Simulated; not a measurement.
C₂H₉BSe⁺, that is B(SeMe2)H3 with one electron fewer. Total charge 1; doublet. Geometry PBE0-D4/def2-SVP, that of the neutral singlet; atoms count from 1.

```xyz
13

B    -1.684   -0.027    0.718
Se    0.157    0.858    0.381
C     0.311    0.683   -1.538
C     1.358   -0.576    0.868
H     0.038   -0.342   -1.823
H     1.331    0.932   -1.860
H    -0.404    1.389   -1.979
H     1.008   -1.506    0.401
H     2.383   -0.332    0.560
H     1.309   -0.673    1.961
H    -2.460    0.787    0.241
H    -1.726   -0.095    1.937
H    -1.621   -1.098    0.134
```

(1) Estimate the Mulliken populations from the PBE0/def2-TZVP orbitals of the program.

(2) Where does the spin sit?

(3) And the Mayer bond orders between bonded heavy atoms (over 0.3)?

Answers

(1) 
| atom | charge (e) | spin (α − β) |
| --- | --- | --- |
| B1 | -0.43 | 0.14 |
| Se2 | 0.65 | 0.62 |
| C3 | -0.40 | -0.01 |
| C4 | -0.40 | -0.01 |
| H5 | 0.21 | 0.03 |
| H6 | 0.21 | 0.01 |
| H7 | 0.22 | 0.00 |
| H8 | 0.21 | 0.03 |
| H9 | 0.21 | 0.01 |
| H10 | 0.22 | 0.00 |
| H11 | 0.08 | -0.01 |
| H12 | 0.08 | -0.01 |
| H13 | 0.15 | 0.19 |
Mulliken values and Mayer orders depend strongly on the basis.

(2) Summed by element: B 0.14, Se 0.62, C -0.02, H 0.25, of 1 unpaired in all. Largest on single atoms: Se2 0.62, H13 0.19, B1 0.14.

(3) B1–Se2 0.80 (2.07 Å); Se2–C3 1.00 (1.93 Å); Se2–C4 1.00 (1.93 Å).
